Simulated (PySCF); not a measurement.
How the electrostatic solvation energy scales with the dielectric constant

System: CH5AlSe (SMILES [CH3][AlH][SeH]), singlet, geometry from GFN2-xTB (such geometries of metal compounds can be far from the true shape). Level: M062X/6-31G in PySCF. Sums are taken with unrounded values, so a last digit can differ.

IEF-PCM at a fixed geometry gives E(solvent) - E(gas) = -5.30 kcal/mol in dimethylsulfoxide (ε = 46.826). Other solvents: acetonitrile (ε = 35.688), dichloromethane (ε = 8.93).

Problem. Estimate the other solvents by scaling with f(ε) = (ε - 1)/(2ε + 1) (Onsager, for a dipole).

Solution. f = 0.4842 for dimethylsulfoxide; each estimate is -5.30 × f(ε)/0.4842.
| solvent | f(ε) | estimate (kcal/mol) | IEF-PCM run (kcal/mol) |
|---|---|---|---|
| acetonitrile | 0.4793 | -5.24 | -5.23 |
| dichloromethane | 0.4205 | -4.60 | -4.50 |
The scaling leaves out higher multipoles, the cavity's shape and the solute's polarisation. Cavity and dispersion terms are in neither column.
